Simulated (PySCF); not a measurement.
Cartesian coordinates in Å; atom numbers follow the order of the lines, from 1:
```xyz
11

C    -1.8507    0.1123    0.4611
O    -0.4826    0.5218    0.3843
C     0.3633   -0.4097   -0.0134
O     0.1067   -1.5373   -0.3069
C     1.7942    0.1715   -0.0468
F     1.8462    1.2486   -0.8305
F     2.1768    0.5296    1.1797
F     2.6459   -0.7265   -0.5085
H    -1.9620   -0.6879    1.1930
H    -2.4034    0.9955    0.7687
H    -2.1926   -0.2394   -0.5122
```

One computed conformer, rapidly exchanging positions averaged, non-relativistic, no solvent. σ from GIAO-B97-2/pcSseg-2; PBE0-D3(BJ)/def2-TZVP geometry; PySCF.

Chemical shifts δ = σref − σ; ¹³C (185.38 ppm) and ¹H (31.64 ppm) vs TMS; H2O for ¹⁷O (327.66 ppm); ¹⁹F (175.98 ppm) vs CFCl3, all at this level.

| atoms | nucleus | count | δ (ppm) |
| --- | --- | --- | --- |
| O4 | ¹⁷O | 1 | 416.6 |
| O2 | ¹⁷O | 1 | 178.2 |
| F6/F7/F8 | ¹⁹F | 3 | -86.7 |
| C3 | ¹³C | 1 | ? |
| H9/H10/H11 | ¹H | 3 | ? |
| C1 | ¹³C | 1 | 56.5 |
| C5 | ¹³C | 1 | 125.4 |

Fill in the missing shifts.

Answers


- C3: 167.2 ppm, ester carbonyl carbon; lone-pair donation from the attached heteroatom keeps it upfield of a ketone carbonyl
- H9/H10/H11: 3.81 ppm, hydrogen on a methyl carbon bonded to O; its carbon carries O, hence the downfield position

Shifts are as computed. Against solution values, carbons near 30 ppm lie about +3 ppm off and those near 130 ppm about +7 ppm. Of 1309 compounds with measured shifts, 239 miss one by over three times the rms of a fit or turn the order of signals round; such compounds aren't used in these exercises. Unscaled 19F shifts against computed CFCl3 carry errors that often reach 10 to 50 ppm. Unscaled 17O shifts of doubly bonded oxygen tend to come out too high, by tens of ppm or more. Experimental scales use liquid or dissolved standards, which lie at an offset from isolated H2O (liquid H2O: subtract about 36 ppm).

Run time: the B97-2/pcSseg-2 NMR shielding run behind this (11 atoms in its input) took 1.8 min on 2 threads of Intel Xeon at 2.5 GHz, with a peak memory of 2.1 GiB. The host was shared, so the time is rough.
